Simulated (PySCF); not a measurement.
An unknown is described by computed data only.

Elements present: C, F and H. Monoisotopic mass: 114.0281 u.

- Polarisability: 77.5 au [PBE0/def2-SVPD]
- NMR, other nuclei: isotropic shieldings of nuclei other than C and H, by class: 299 (2 F) ppm [GIAO PBE0/pcSseg-1]
- UV, strongest line: among the 6 lowest singlet transitions: S5 at 7.14 eV (174 nm, f = 0.055) [TDDFT PBE0/def2-SVPD]
- Triplet: lowest triplet excitation (Tamm–Dancoff): 3.81 eV [TDA PBE0/def2-SVPD]
- Rotational structure: rotational constants A, B, C: 7.470, 0.744, 0.701 GHz [GFN2-xTB]
- 1H NMR: chemical shifts (computed TMS as zero) by class: 6.25 (1 H), 2.95 (2 H), 1.27 (1 H) ppm [GIAO PBE0/pcSseg-1]
- Dipole: 1.76 D [PBE0/def2-SVPD]
- 13C NMR: chemical shifts (computed TMS as zero) by class: 122.3 (1 C), 77.3 (1 C), 73.8 (1 C), 73.6 (1 C), 73.2 (1 C), 29.6 (1 C) ppm [GIAO PBE0/pcSseg-1]

Electronic properties: PySCF, gas phase, density fitting. Levels stand in brackets. Isolated species at its GFN2-xTB geometry (one conformer only). Each NMR value is the plain mean over a class of atoms that symmetry, rotation or inversion makes alike.

Task: Which formula fits the mass and the elements?

Result: C6H4F2 (calculated 114.0281). No other formula that holds each of these elements comes within 0.0003 u with a fitting electron parity and a possible valence count.

Task: Propose a structure and show how it fits.

Result: Numbering: `[CH:1]#[C:2][C:3]#[C:4][CH2:5][CH:6]([F:7])[F:8]`. Its formula, C6H4F2, gives 4 degrees of unsaturation: 0 rings and 4 π bonds in the structure found. 6 carbons fall into 6 classes; from least to most shielded: CHF2 carbon [C6] (122.3 ppm), alkyne carbon [C3] (77.3 ppm), alkyne carbon [C4] (73.8 ppm), alkyne carbon [C2] (73.6 ppm), terminal alkyne carbon [C1] (73.2 ppm), propargylic carbon [C5] (29.6 ppm). Hydrogen classes from least to most shielded: 1 H on a CHF2 carbon, C6 (6.25 ppm), 2 H on a propargylic carbon, C5 (2.95 ppm), 1 H on a terminal alkyne carbon, C1 (1.27 ppm). The other shieldings belong to: 299 ppm, fluorine of a CF2 group [F7/F8]. The optimised geometry has point group C1 and is an asymmetric top. Structure: `C#CC#CCC(F)F`. Computed isomers that give other values at the same levels: `Fc1ccc(F)cc1` (13C chemical shifts (computed TMS as zero) by class: 168.3 (2 C), 122.6 (4 C) ppm); `Fc1cccc(F)c1` (static isotropic polarisability: 66.9 au); `C#CCC#CC(F)F` (13C chemical shifts (computed TMS as zero) by class: 110.2 (1 C), 92.4 (1 C), 80.9 (1 C), 80.4 (1 C), 77.4 (1 C), 11.4 (1 C) ppm). The assignments are read from this structure; whether some other isomer fits the data as well wasn't checked.

Shape of the structure used: `[CH:1]#[C:2][C:3]#[C:4][CH2:5][CH:6]([F:7])[F:8]`: C4–C5–C6–F7 -72°.

Wall time of the runs with 12 atoms in the input: PBE0/pcSseg-1 NMR shielding (3 runs), 14 to 36 s each; TDDFT PBE0/def2-SVPD (2 runs), 39 to 44 s each. They ran on one thread of Arm Neoverse N1 (where recorded). This isn't a like-for-like benchmark. Some hosts were shared, so the times are rough.
